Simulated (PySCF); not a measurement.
## Two-component Hartree-Fock for Cm⁵⁴⁺ (curium, charge +54)

Start: [Kr] 4d6; 4d3/2 filled at m_j = -3/2, -1/2, +1/2, +3/2; 4d5/2 filled at m_j = +3/2, +5/2. Calculated with PySCF 2.14 in an uncontracted even-tempered set (16 s from 8.6 bohr⁻², ratio 2.8; 14 p from 11 bohr⁻², ratio 2.8; 9 d from 11 bohr⁻², ratio 2.8; 3 f from 45 bohr⁻², ratio 3): generalised Hartree-Fock with the X2C-1e Hamiltonian and a Gaussian nucleus; one run each with spin-orbit coupling (SO) switched off, then screened by Boettger's factors.

```tsv
spinor shell	electrons	ε, spin-free (eV)	ε, screened SO (eV)	weight of nominal j (screened SO)	rms radius, screened SO (bohr)
1s1/2	2	-131944.2	-131835.9	1.000	0.0143
2s1/2	2	-27579.2	-27542.3	1.000	0.0580
2p1/2	2	-23153.8	-26680.0	1.000	0.0484
2p3/2	4	-23153.8	-21935.8	1.000	0.0584
3s1/2	2	-9200.1	-9186.2	1.000	0.147
3p1/2	2	-7956.7	-8799.7	1.000	0.139
3p3/2	4	-7956.7	-7652.1	1.000	0.158
3d3/2	4	-6936.8	-7071.0	1.000	0.136
4s1/2	2	-4160.1	-4154.7	1.000	0.306
4p1/2	2	-3707.0	-3992.7	1.000	0.301
4p3/2	4	-3707.0	-3601.1	1.000	0.335
4d3/2	4	-3321.7	-3359.6	0.998	0.315
4d5/2	2	-3321.7	-3285.3	0.998	0.324
```

Task: Where does 3d5/2 lie, and what is the 3d spin-orbit splitting (screened SO)?

Result: At -6836.1 eV, 234.89 eV above 3d3/2.

```tsv
quantity	spin-free	screened SO
E (hartree)	-29014.22664	-29132.81795
M_J	4	4
⟨J²⟩	20.000	20.002
⟨L²⟩	6.000	13.870
⟨S²⟩	6.000	2.895
```

Each row is a mean over spinors that exchange with the open shell spreads, by up to 28.142 eV (4p3/2).

Breit and QED terms are absent; they matter most for the inner s and p1/2 levels.

Densities and radii are taken from the X2C orbitals without a picture-change correction, which distorts them close to the nucleus.

Without spin-orbit coupling the j labels of p, d and f shells carry no meaning; the spin-free column gives the mean over the occupied spinors of each nl shell.

Timing: of two timed runs behind this, the shorter needed 6.3 s of wall time and the longer 16 s, on one thread of Intel Xeon Platinum 8375C. The hosts were shared, so the times are rough. Work shared with other runs, such as the integrals, isn't counted.
